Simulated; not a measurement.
Reactions of AsBGaH6N (`B[As](N)[GaH2]`).

Calculated with an electronic-structure code (gas phase, PBE0-D4/def2-TZVP geometries, no zero-point term in ΔE). CCSD(T)/CBS adds triple-zeta CCSD(T) − MP2 to the extrapolated MP2 energy (def2 sets, frozen cores). This one scheme is used for every species. For As, Ga, Ge, Se outer-core shells are correlated without core-valence functions, which leaves a few kJ/mol of doubt a bond. Scalar relativity is left out up to krypton. Each species was taken in one conformer, which may not be the lowest. Close contacts that the SMILES don't draw, and that count in the energies: Ga···O 2.10 Å in `[CH3][Al]([OH])[Se][GaH2]`; O···Ga 2.33 Å in `C[B]([GaH2])CO`; Ga···O 2.25 Å in `[OH][AlH][CH2][GaH2]`.

```json
{"reaction": "`B[As](N)[GaH2]` + `[CH3][GeH2][Cl]` → `N[AsH][GaH2]` + `B[CH2][GeH2][Cl]`", "HF/CBS(def2) (kJ/mol)": "19", "CCSD(T)/CBS(def2) (kJ/mol)": "45"}
{"reaction": "`B[As](N)[GaH2]` + `BO` → `B[O][GaH2]` + `B[AsH]N`", "HF/CBS(def2) (kJ/mol)": "-11", "CCSD(T)/CBS(def2) (kJ/mol)": "33"}
{"reaction": "`B[As](N)[GaH2]` + H₂ → `B[AsH]N` + `[GaH3]`", "HF/CBS(def2) (kJ/mol)": "25", "CCSD(T)/CBS(def2) (kJ/mol)": "79"}
{"reaction": "`B[As](N)[GaH2]` + `N=CF` → `BN=CF` + `N[AsH][GaH2]`", "HF/CBS(def2) (kJ/mol)": "-74", "CCSD(T)/CBS(def2) (kJ/mol)": "-47"}
{"reaction": "`B[As](N)[GaH2]` + `[CH3][Al]([OH])[SeH]` → `[CH3][Al]([OH])[Se][GaH2]` + `B[AsH]N`", "HF/CBS(def2) (kJ/mol)": "-81", "CCSD(T)/CBS(def2) (kJ/mol)": "-62"}
{"reaction": "`B[As](N)[GaH2]` + H₂ → `N[AsH][GaH2]` + BH₃", "HF/CBS(def2) (kJ/mol)": "-8", "CCSD(T)/CBS(def2) (kJ/mol)": "50"}
{"reaction": "`B[As](N)[GaH2]` + `CBCO` → `C[B]([GaH2])CO` + `B[AsH]N`", "HF/CBS(def2) (kJ/mol)": "82", "CCSD(T)/CBS(def2) (kJ/mol)": "86"}
{"reaction": "`B[As](N)[GaH2]` + `[SiH3]N[SiH3]` → `BN([SiH3])[SiH3]` + `N[AsH][GaH2]`", "HF/CBS(def2) (kJ/mol)": "-88", "CCSD(T)/CBS(def2) (kJ/mol)": "-64"}
{"reaction": "`B[As](N)[GaH2]` + `[CH3][AlH][OH]` → `[OH][AlH][CH2][GaH2]` + `B[AsH]N`", "HF/CBS(def2) (kJ/mol)": "56", "CCSD(T)/CBS(def2) (kJ/mol)": "62"}
{"reaction": "`B[As](N)[GaH2]` + H₂S → `[SH][GaH2]` + `B[AsH]N`", "HF/CBS(def2) (kJ/mol)": "-42", "CCSD(T)/CBS(def2) (kJ/mol)": "-11"}
```

Largest T1 diagnostic: 0.016, for `B[O][GaH2]`.

Wall times of runs on species here (2 to 13 atoms): PBE0-D4/def2-TZVP relaxation (22 runs), 0.15 s to 3.5 min each on 2 to 4 threads, plus one NVIDIA H100 GPU for 2 of the runs; PBE0-D4/def2-TZVP vibrational analysis (22 runs), 0.15 s to 11 min each on 2 to 4 threads, plus one NVIDIA H100 GPU for 2 of the runs. They ran on various AMD EPYC and Arm Neoverse processors (where recorded). Some hosts and some GPUs were shared, and the program was a development build.
